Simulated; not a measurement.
The numbers below are computed, except where a source is named.
Cm+, 95 electrons, occupied as [Rn] 5f6.5 6d0.5 7s1 7p1 (fractional occupations, a model configuration).

Level of theory: scalar-relativistic Kohn-Sham, PBE, spin-polarised, spherical densities, point nucleus; open shells are filled with parallel spins first (spin-orbit coupling, left out, can overturn this in heavy ions) (a radial shooting solver on a logarithmic mesh with Libxc functionals).

Energy parts (hartree):
part                       energy
total                 -31225.4484
kinetic                37515.8402
electron-nucleus      -79724.2451
Hartree                11492.8356
exchange-correlation    -509.8791

Orbitals (lengths in bohr, moments of r in powers of bohr; r(max) is where P^2 peaks; r(90%) holds 90 % of the orbital's charge):
orbital  occ.  eigenvalue (hartree)    r(max)   <1/r>  r(90%)       <r^4>
1s up       1             -4740.556  0.007486   133.4  0.0238   1.547e-07
1s down     1             -4740.555  0.007486   133.4  0.0238   1.547e-07
2s up       1             -901.5122   0.04511   31.43  0.0840  0.00002075
2s down     1             -901.5108   0.04511   31.43  0.0840  0.00002075
2p up       3             -736.3023   0.03909   25.51  0.0830  0.00001985
2p down     3             -736.3009   0.03909   25.51  0.0830  0.00001985
3s up       1             -231.1539    0.1281   11.53   0.204   0.0007306
3s down     1             -231.1244    0.1281   11.53   0.204   0.0007305
3p up       3             -185.8030    0.1321   9.879   0.215   0.0009046
3p down     3             -185.7718    0.1321   9.879   0.215   0.0009045
3d up       5             -149.2648    0.1082   9.117   0.203   0.0007026
3d down     5             -149.2402    0.1082   9.118   0.203   0.0007024
4s up       1             -60.78448    0.2846   5.041   0.427     0.01444
4s down     1             -60.76511    0.2846   5.040   0.427     0.01444
4p up       3             -46.00942    0.3065   4.376   0.467     0.02056
4p down     3             -45.99336    0.3065   4.376   0.467     0.02055
4d up       5             -32.11501    0.3092   3.952   0.495     0.02551
4d down     5             -32.09709    0.3092   3.952   0.495     0.02547
4f up       7             -17.71796    0.2663   3.613   0.505     0.02743
4f down     7             -17.68939    0.2664   3.613   0.504     0.02732
5s up       1             -14.22049    0.5852   2.302   0.864      0.2469
5s down     1             -14.12672    0.5842   2.311   0.862      0.2442
5p up       3              -9.57101    0.6530   1.970   0.984      0.4128
5p down     3              -9.44884    0.6514   1.979   0.981      0.4078
5d up       5              -4.93193    0.7321   1.649    1.17      0.8089
5d down     5              -4.78475    0.7294   1.657    1.16      0.8021
5f up     6.5              -0.71626    0.9141   1.118    1.87       5.782
5f down     0              -0.56505    0.9113   1.104    1.93       6.755
6s up       1              -2.51745     1.226  0.9965    1.89       5.567
6s down     1              -2.37372     1.231  0.9858    1.90       5.786
6p up       3              -1.37779     1.467  0.7883    2.36       13.65
6p down     3              -1.26448     1.481  0.7745    2.40       14.49
6d up     0.5              -0.40940     2.070  0.4955    3.91       99.16
6d down     0              -0.33114     2.105  0.4854    3.94       103.3
7s up       1              -0.45494     2.986  0.3756    4.76       223.2
7s down     0              -0.38123     3.014  0.3760    4.74       221.5
7p up       1              -0.26448     3.912  0.2821    6.32       684.3

The highest occupied level is 7p up at -7.197 eV. The configuration is held as typed, so some empty levels lie below it. Summed over all electrons, <r^2> = 86.98 bohr^2, which gives a Langevin (diamagnetic) susceptibility term of -68.9 x 10^-6 cm^3/mol.

Time and hardware: the run behind this took 0.48 s of wall time on one thread (processor not recorded).
